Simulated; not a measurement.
[FeCp(C6H5CCH)]+ (C13H11Fe⁺): single points at one geometry.

```yaml
crystal:
  periodic: [false, false, false]
  atoms:
    - {symbol: Fe, position_ang: [0.142582, 0.362208, 0.172198]}
    - {symbol: C, position_ang: [0.640405, 1.411615, 1.866943]}
    - {symbol: C, position_ang: [1.326649, 0.157707, 1.836243]}
    - {symbol: C, position_ang: [0.346100, -0.882064, 1.787085]}
    - {symbol: C, position_ang: [-0.945994, -0.270995, 1.788194]}
    - {symbol: C, position_ang: [-0.764331, 1.146819, 1.837659]}
    - {symbol: H, position_ang: [1.106864, 2.397584, 1.884259]}
    - {symbol: H, position_ang: [2.408732, 0.019426, 1.823898]}
    - {symbol: H, position_ang: [0.546211, -1.952700, 1.720639]}
    - {symbol: H, position_ang: [-1.900842, -0.795347, 1.726388]}
    - {symbol: H, position_ang: [-1.557514, 1.895719, 1.827789]}
    - {symbol: C, position_ang: [-0.371223, -0.948072, -1.377737]}
    - {symbol: C, position_ang: [-0.891471, -2.271198, -1.317853]}
    - {symbol: C, position_ang: [-1.334666, -3.403187, -1.292353]}
    - {symbol: C, position_ang: [-1.249788, 0.182334, -1.359318]}
    - {symbol: C, position_ang: [-0.727661, 1.497314, -1.336325]}
    - {symbol: C, position_ang: [0.674066, 1.710835, -1.318975]}
    - {symbol: C, position_ang: [1.554794, 0.599824, -1.335653]}
    - {symbol: C, position_ang: [1.041757, -0.718447, -1.358759]}
    - {symbol: H, position_ang: [-1.728748, -4.405794, -1.282183]}
    - {symbol: H, position_ang: [-2.327060, 0.014463, -1.289856]}
    - {symbol: H, position_ang: [-1.410189, 2.346482, -1.248721]}
    - {symbol: H, position_ang: [1.072286, 2.723579, -1.220701]}
    - {symbol: H, position_ang: [2.632751, 0.756788, -1.245785]}
    - {symbol: H, position_ang: [1.716299, -1.574893, -1.287083]}
basis:
  gaussian: {orbitals: def2-TZVP, initial_orbitals: start.molden}
total_charge: 1
correlation: {method: mp2}
scf: {omitted_lower_state_checks: [starts]}
output: {orbitals: {seedname: orbitals}}
```

The file start.molden holds the orbitals of an earlier run on this structure, at another level or in another basis.

```sh
$ dft run in.yaml --threads 2 --pin off --events-out ev --progress --plain --max-ram 32768MiB --backend cuda --devices 0, --max-vram 18GiB
```

It prints (some lines left out):

```
Functional definition: HF
3565 factors; integrals over basis functions are off by at most 1.1e-3 eV
mean field evaluation 1: about -47910.2973 eV, gradient 4.5e1 eV
mean field evaluation 2: about -47913.8937 eV, gradient 3.4e0 eV
mean field evaluation 4: about -47915.2294 eV, gradient 2.7e0 eV
mean field evaluation 8: about -47915.2482 eV, gradient 6.6e-4 eV
mean field -47915.24820991 eV, -1760.8528935923 hartree, gradient 1.0e-5 eV, S^2 0.000000; 0 other end points of the search recorded, 0 dependent functions left out; unrestricted orbitals would lower it
mean field evaluation 16: about -47916.0966 eV, gradient 2.6e-1 eV
18 core orbitals not correlated: weight in the atoms' cores, before any rotation towards them, 1.000 or more for the frozen orbitals, at most 0.000 for the correlated occupied ones
reference -47915.24820991 eV, -1760.8528935923 hartree; 39, 39 occupied and 457, 457 virtual orbitals, 3565 factors
second order -74.23118536 eV of doubles, -0.00000000 eV of singles
Total energy: -47989.47939527 eV, -1763.5808393386 hartree
Checks for a lower state left out: starts
```

Run time 13 s (2 threads of AMD EPYC 7R13 on a shared host and a share (18 GiB) of an NVIDIA H100 80GB HBM3), peak host memory 1.1 GiB.

First input, but with `gaussian: {orbitals: def2-TZVP, fitting: {mean_field: def2-universal-jkfit}, initial_orbitals: start.molden}`, `hamiltonian: {xc: {name: PBE-QIDH}}` and without the key `correlation`, `output` (abridged; 15 s):

```
Functional definition: PBE-QIDH
mean field -47987.57037643 eV, -1763.5106841905 hartree, gradient 3.0e-6 eV, S^2 0.000000
18 core orbitals not correlated: weight in the atoms' cores, before any rotation towards them, 1.000 or more for the frozen orbitals, at most 0.000 for the correlated occupied ones
second order -87.79777979 eV of doubles, -0.00000000 eV of singles
Total energy: -48016.83632085 eV, -1764.5861878105 hartree
Checks for a lower state left out: starts
```

The first input with `gaussian: {orbitals: def2-SVP, initial_orbitals: start.molden}`, `hamiltonian: {xc: pbe0, dispersion: d4}` and without the key `correlation` (abridged; 9.5 s):

```
Functional definition: PBE0
mean field -48004.23428017 eV, -1764.1230713575 hartree, gradient 1.4e-5 eV, S^2 0.000000
Total energy: -48005.01604722 eV, -1764.1518007669 hartree
Checks for a lower state left out: starts
```

First input, but with `gaussian: {orbitals: def2-TZVP, fitting: {mean_field: def2-universal-jkfit}, initial_orbitals: start.molden}`, `hamiltonian: {xc: pbe, dispersion: d4}` and without the key `correlation` (abridged; 12 s):

```
Functional definition: PBE
mean field -48022.96560475 eV, -1764.8114348392 hartree, gradient 1.7e-5 eV, S^2 0.000000
Total energy: -48023.86865387 eV, -1764.8446212823 hartree
Checks for a lower state left out: starts
```

As the first input, with `hamiltonian: {xc: pbe}`, `correlation: {method: rpa}` and without the key `output` (abridged; 17 s):

```
Functional definition: PBE
mean field -48022.95902672 eV, -1764.8111931013 hartree, gradient 1.8e-6 eV, S^2 0.000000
18 core orbitals not correlated: weight in the atoms' cores, before any rotation towards them, 1.000 or more for the frozen orbitals, at most 0.000 for the correlated occupied ones
Total energy: -48021.33593018 eV, -1764.7515454035 hartree
Checks for a lower state left out: starts
```

Geometry: r2SCAN-D4/def2-SVP.

Correlated methods freeze 18 core orbitals; core or outer-core shells of Fe are correlated, in sets that lack core-valence functions. Single mean-field runs in def2-TZVP are fitted with def2-universal-jkfit. At MP2/def2-TZVP the restricted singlet (for correlated methods, its reference) is unstable: a solution with broken spin symmetry lies lower. The restricted singlet is unstable towards broken spin symmetry in Hartree–Fock (as tested in another run); at PBE-QIDH/def2-TZVP, PBE0-D4/def2-SVP, PBE-D4/def2-TZVP this wasn't settled.
